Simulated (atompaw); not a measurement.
## Pseudopotential generation for Mn (Z = 25): PAW (atompaw), PBE, scalar-relativistic.

Input for atompaw 4.2.0.5:

```
Mn 25
GGA-PBE scalarrelativistic loggrid 1500 logderivrange -2 5 176
4 4 3 0 0 0
4 1 0
3 2 5
0 0 0
c
c
c
v
c
c
v
v
2
3.00 2.80 2.05 2.45
y
0.9
n
y
0.8
n
y
0.9
n
custom rrkj vanderbiltortho besselshape
3 0.5 ultrasoft
2.25
3.00
3.00
3.00
2.10
2.10
PWSCFOUT
UPFDX 0.0125d0 UPFXMIN -7.d0 UPFZMESH 25.d0
END
```

Command:

```bash
atompaw < Mn.input > Mn.log
```

The program printed (summary file):

```
Completed calculations for Mn (AE)

 Exchange-correlation type: GGA, Perdew-Burke-Ernzerhof

 Radial integration grid is logarithmic
 r0 =   3.3078265E-04 h =   8.2695663E-03   n =      1500 rmax =   8.0000000E+01

 Scalar relativistic calculation

 AEatom converged in  43 iterations
   nz     =  25.00
   delta  =       6.907566811959E-16

 All Electron Orbital energies:
  n  l      occupancy      energy
  1  0      2.0000000E+00 -4.7256315E+02
  2  0      2.0000000E+00 -5.4679200E+01
  3  0      2.0000000E+00 -6.3120229E+00
  4  0      2.0000000E+00 -3.7537475E-01
  2  1      6.0000000E+00 -4.6318020E+01
  3  1      6.0000000E+00 -4.0125296E+00
  4  1      0.0000000E+00 -1.0071864E-01
  3  2      5.0000000E+00 -4.9766622E-01

 Total energy
   Total                    :    -2316.59157171056540

 ---
 Completed calculations for Mn (SC)

 Exchange-correlation type: GGA, Perdew-Burke-Ernzerhof

 Radial integration grid is logarithmic
 r0 =   3.3078265E-04 h =   8.2695663E-03   n =      1500 rmax =   8.0000000E+01

 Scalar relativistic calculation

 SCatom converged in   3 iterations
   nz     =  25.00
   delta  =       2.066856006452E-17

 Valence Electron Orbital energies:
  n  l      occupancy      energy
   4  0      2.0000000E+00 -3.7537475E-01
   4  1      0.0000000E+00 -1.0071864E-01
   3  2      5.0000000E+00 -4.9766622E-01

 Total energy
   Total                    :    -2316.59157171053221
   Valence                  :     -123.69291478563710

 PAW parameters:
       lmax =            2
         rc =    3.0008714927452780
        irc =         1103
   rc_shape =    2.8087475578055199
    rc_vloc =    2.0512547385661501
    rc_core =    2.4606091828746788
   Vloc: Non norm-conserving form with l= 3;e=   5.0000E-01
   Projector type: RRKJ pseudization + Vanderbilt ortho.
   Bessel compensation charge shape zeroed at   2.8087E+00

 Number of basis functions     6
 No.   n  nodes  l      Energy         Cp coeff         Occ
  1    4    3    0   -0.3753747E+00 -0.1150250E+03  0.2000000E+01
  2  999    4    0    0.9000000E+00 -0.2203617E+00  0.0000000E+00
  3    4    2    1   -0.1007186E+00  0.3099024E+03  0.0000000E+00
  4  999    3    1    0.8000000E+00  0.9352189E+01  0.0000000E+00
  5    3    0    2   -0.4976662E+00 -0.2006707E+01  0.5000000E+01
  6  999    1    2    0.9000000E+00 -0.2292330E+00  0.0000000E+00

 Eigenvalues of overlap operator (in the basis of projectors):
    1        1.81916867E-03
    2        1.58793002E-01
    3        1.72821394E-01
    4        3.40014159E+01
    5        1.06862006E+02
    6        1.51487308E+03

 Orbital leakage outside PAW augmentation regions
   orb  is_core?  %out_of_sphere
   1 0    T           0.00
   2 0    T           0.00
   3 0    T           0.00
   4 0    F          46.71
   2 1    T           0.00
   3 1    T           0.03
   4 1    F          77.08
   3 2    F           2.97

 Summary of PAW energies
   Total valence energy     :   -123.69291699139613
   Smooth energy            :      6.71351457107578
   One center               :   -130.40643156247191
   Smooth kinetic           :      8.67423597936211
   Vloc energy              :     -1.68799308652110
   Smooth exch-corr         :     -2.45818246578138
   One-center xc            :   -101.38535903680655
```

Note: ghost state, extra bound levels that the all-electron valence spectrum of the same l lacks: s at -48.3 eV. A true bound ghost makes a file unfit for plane-wave use.

The run took about 4.7 s on one core of a shared server CPU.
